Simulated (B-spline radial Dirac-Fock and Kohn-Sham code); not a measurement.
**Two-hole binding energies of Lr³⁺**

System: the Lr³⁺ ion in the configuration [Rn] 5f13 7p1 (not the ground configuration).

The computed values come from a radial B-spline solver: Dirac-Fock energy differences between relaxed states, corrected for Breit and QED terms. U is the two-hole binding energy less the two single-hole energies, the effective repulsion of the holes after relaxation. Each two-hole energy is an average over J within one jj subconfiguration.

```csv
holes,E(a) (eV),E(b) (eV),E(ab) (eV),U (eV)
1s⁻¹ 2p1/2⁻¹,153000.3,29146.3,?,?
1s⁻¹ 3p1/2⁻¹,153000.3,7525.5,160770.2,244.4
1s⁻¹ 3d3/2⁻¹,153000.3,5222.3,158391.3,168.7
2s⁻¹ 3p1/2⁻¹,30135.7,7525.5,37835.2,174.0
2p1/2⁻¹ 3s⁻¹,29146.3,7978.6,37289.7,164.8
2s⁻¹ 3d3/2⁻¹,30135.7,5222.3,35521.4,163.5
2p3/2⁻¹ 3s⁻¹,22401.5,7978.6,30534.3,154.2
2p3/2⁻¹ 3d3/2⁻¹,22401.5,5222.3,27788.0,164.2
3p1/2⁻²,7525.5,7525.5,15180.5,129.5
3p1/2⁻¹ 3p3/2⁻¹,7525.5,5914.3,13544.9,105.1
3d3/2⁻²,5222.3,5222.3,10565.3,120.8
3d5/2⁻²,4923.4,4923.4,9961.2,114.4
5p1/2⁻¹ 5p3/2⁻¹,472.7,356.1,852.5,23.7
5d3/2⁻¹ 5d5/2⁻¹,222.2,204.8,449.4,22.4
```

Question: Give the missing two-hole energy and U.

Answer: E(ab) = 182956.5 eV and U = 809.9 eV.
